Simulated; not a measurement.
Reactions of `CS[SiH3]`.

Isolated molecules relaxed with PBE0-D4/def2-TZVP; ΔE leaves out vibrations. CBS: MP2 limit from def2 TZ/QZ plus the TZ coupled-cluster correction, frozen cores. This one scheme is used for every species. Functionals use def2-TZVPP. Elements past krypton have def2 core potentials. For Cd, Ge, Se, Sn outer-core shells are correlated without core-valence functions, which leaves a few kJ/mol of doubt a bond. Scalar relativity is left out up to krypton. One conformer a species, not always the lowest.

```csv
reaction,CCSD(T)/CBS(def2) (kJ/mol)
`CS[SiH3]` + `OC(O)=[Se]` → `OC(=[Se])O[SiH3]` + CH₃SH,?
`CS[SiH3]` + `[OH][Cd][O][SiH3]` → `[SiH3][O][Cd][O][SiH3]` + CH₃SH,-49
`CS[SiH3]` + `NC(Cl)=[Se]` → `[SiH3]NC(Cl)=[Se]` + CH₃SH,7
`CS[SiH3]` + `CN[SiH3]` → `CN(C)[SiH3]` + `[SiH3]S`,15
`CS[SiH3]` + `[OH][GeH2][SiH3]` → `[SiH3][O][GeH2][SiH3]` + CH₃SH,?
`CS[SiH3]` + `[NH2][SnH2][OH]` → `[OH][SnH2][NH][SiH3]` + CH₃SH,-10
`CS[SiH3]` + `C[SiH2][SiH2]S` → `CS[SiH2][SiH2]S` + `C[SiH3]`,-7
`CS[SiH3]` + `O[SiH2][O][GeH3]` → `CO[SiH2][O][GeH3]` + `[SiH3]S`,47
```

(1) Fill in the missing values. (Best estimate.)

Largest T1 diagnostic: 0.016, for `[OH][Cd][O][SiH3]`.

Results:

(1) Computed: `CS[SiH3]` + `OC(O)=[Se]` → `OC(=[Se])O[SiH3]` + CH₃SH: -29.6 kJ/mol; `CS[SiH3]` + `[OH][GeH2][SiH3]` → `[SiH3][O][GeH2][SiH3]` + CH₃SH: -48.2 kJ/mol.

Wall-clock times of runs on species here: PBE0-D4/def2-TZVP vibrational analysis (15 runs), 7.5 s to 2.8 min each. They ran on 2 to 4 threads of various AMD EPYC, Arm Neoverse and Intel Xeon processors (where recorded), plus one NVIDIA H100 GPU for one of the runs. Some shared hosts and GPUs; development build.
